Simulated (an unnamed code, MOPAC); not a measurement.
[CH2=CHSn(O)HCO2]6 drum, neutral singlet in the gas phase. In the def2 sets core potentials replace the inner electrons of Sn.

Cartesian coordinates (Å):
```xyz
66

Sn     2.2768     0.0771     1.1843
O      1.0045     1.7760     0.9767
Sn    -1.1028     2.0219     1.2405
O     -1.9151     0.0711     0.9464
Sn    -1.0672    -1.8813     1.1483
O      1.0239    -1.6286     0.8813
O      1.9793     0.1253    -0.9222
Sn     1.1344     2.0712    -1.1429
O     -0.9597     1.8185    -0.8725
Sn    -2.2185     0.1188    -1.1686
O     -0.9405    -1.5727    -0.9640
Sn     1.1676    -1.8155    -1.2383
O      3.9595     1.5017     0.8499
O      3.2082     2.8091    -0.8694
C      4.0595     2.4159    -0.0165
H      5.0395     2.9601    -0.0339
O      0.7889     4.2316    -0.7396
O     -0.6863     4.1916     1.0070
C      0.0603     4.7537     0.1528
H      0.0786     5.8737     0.1936
O     -3.1622     2.8033     0.8764
O     -3.9064     1.5199    -0.8623
C     -3.9988     2.4431     0.0010
H     -4.9606     3.0188    -0.0162
O     -3.9003    -1.3061    -0.8395
O     -3.1410    -2.6255     0.8660
C     -3.9945    -2.2304     0.0169
H     -4.9708    -2.7813     0.0274
O     -0.7178    -4.0423     0.7123
O      0.7615    -3.9884    -1.0302
C      0.0100    -4.5572    -0.1826
H     -0.0091    -5.6768    -0.2363
O      3.2224    -2.6017    -0.8824
O      3.9628    -1.3283     0.8666
C      4.0583    -2.2432    -0.0043
H      5.0221    -2.8156     0.0062
C      2.4825    -0.0027     3.3107
C      2.0080     0.9702     4.1033
H      2.9782    -0.9019     3.7145
H      1.5168     1.8675     3.6930
H      2.0926     0.9145     5.2038
C     -1.2891     2.2006     3.3634
C     -1.9292     1.2765     4.0958
H     -0.8408     3.1022     3.8146
H     -2.3833     0.3795     3.6431
H     -2.0261     1.3775     5.1921
C     -1.1124    -2.1396     3.2734
C     -2.1142    -2.7664     3.9090
H     -0.2431    -1.7242     3.8136
H     -2.9802    -3.1804     3.3670
H     -2.1063    -2.8934     5.0070
C      1.1627     2.2636    -3.2756
C      2.1977     2.7919    -3.9469
H      0.2545     1.9009    -3.7894
H      3.0990     3.1619    -3.4311
H      2.1817     2.8832    -5.0484
C     -2.4155     0.1910    -3.2976
C     -1.9586    -0.7940    -4.0866
H     -2.8963     1.0962    -3.7065
H     -1.4781    -1.6983    -3.6780
H     -2.0456    -0.7389    -5.1871
C      1.3497    -1.9124    -3.3695
C      1.2835    -3.0662    -4.0515
H      1.5293    -0.9442    -3.8696
H      1.1152    -4.0320    -3.5477
H      1.4015    -3.0905    -5.1502
```
Charge 0, multiplicity 1.

All levels are single points at this geometry (PBE-D3(BJ)/def2-SVP); Pople sets use spherical d functions. Orbital energies aren't observables, and empty levels follow the basis.

```json
[
 {"level": "CAM-B3LYP-D3(BJ)/def2-SVP in the unnamed code", "HOMO (eV)": "-8.96", "LUMO (eV)": "-0.48", "gap (eV)": "8.48", "dipole (D)": "0.40", "vertical IE, Delta-SCF (eV)": "–"},
 {"level": "PBE-D3(BJ)/def2-SVP in the unnamed code", "HOMO (eV)": "-6.34", "LUMO (eV)": "-2.28", "gap (eV)": "4.06", "dipole (D)": "0.38", "vertical IE, Delta-SCF (eV)": "7.78"},
 {"level": "AM1 in MOPAC", "HOMO (eV)": "-8.79", "LUMO (eV)": "0.33", "gap (eV)": "9.11", "dipole (D)": "0.23", "vertical IE, Delta-SCF (eV)": "–"},
 {"level": "PM3 in MOPAC", "HOMO (eV)": "-10.01", "LUMO (eV)": "-1.68", "gap (eV)": "8.34", "dipole (D)": "0.55", "vertical IE, Delta-SCF (eV)": "–"},
 {"level": "PM6 in MOPAC", "HOMO (eV)": "-9.84", "LUMO (eV)": "-1.43", "gap (eV)": "8.42", "dipole (D)": "0.35", "vertical IE, Delta-SCF (eV)": "–"},
 {"level": "PM7 in MOPAC", "HOMO (eV)": "-8.53", "LUMO (eV)": "0.73", "gap (eV)": "9.25", "dipole (D)": "0.24", "vertical IE, Delta-SCF (eV)": "–"}
]
```

The unnamed code is a program for electronic structure.
